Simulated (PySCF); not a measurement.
# Ra(II) with more and more H2O

Computed with PySCF 2.14.0, PBE, def2-SVP on the ligands, density fitting, scalar-relativistic core potentials, no spin-orbit coupling, vacuum. The metal has CRENBL with ECP78. Each complex is relaxed within the symmetry of its template. Distances are means of the shortest metal–ligand contacts, charges and spins Mulliken's; removal energies are rigid, with the ligand's formal charge and no counterpoise, so too large; for an anion taken off a cation in vacuum most of it is the attraction of opposite charges, and multiply charged cations can part far more cheaply with an electron moved from ligand to metal.

```csv
complex,point group,M–H2O (Å),charge on M (e),HOMO–LUMO gap (eV),removal of one H2O (eV),"strongest infrared band, degenerate modes summed (cm⁻¹)",unstable modes (below −25 cm⁻¹)
[Ra(H2O)2]2+,D2d,2.740,1.65,5.78,1.76,–,2 (soft)
[Ra(H2O)6]2+,Th,2.827,1.05,6.54,1.31,429,0
```

Task: What does the calculation give for [Ra(H2O)3]2+?

Result: point group: D3, M–H2O (Å): 2.740, charge on M (e): 1.50, HOMO–LUMO gap (eV): 6.21, removal of one H2O (eV): 1.67, strongest infrared band, degenerate modes summed (cm⁻¹): 496, unstable modes (below −25 cm⁻¹): 0 (lowest -23 cm⁻¹, within noise).
```xyz
10

Ra    0.0000    0.0000    0.0000
O     2.7401    0.0000    0.0000
H     3.3541    0.6744    0.3638
H     3.3541   -0.6744   -0.3638
O    -1.3700    2.3730    0.0000
H    -2.2610    2.5675    0.3638
H    -1.0930    3.2419   -0.3638
O    -1.3701   -2.3730    0.0000
H    -1.0930   -3.2419    0.3638
H    -2.2611   -2.5675   -0.3638
```

Members with unstable modes aren't minima as they stand: saddle points kept by symmetry or, where the modes are soft, flat surfaces and noise. Moved off a saddle point of the template and relaxed again: [Ra(H2O)3]2+, [Ra(H2O)6]2+. One start shape was tried for each, so a minimum needn't be the lowest isomer.

Cost: 12 timed runs behind this (inputs of 7 to 19 atoms) took 0.4 s to 3.8 min of wall time each (median 14 s), on 2 to 4 threads of various Arm Neoverse processors. The hosts were shared with other jobs.
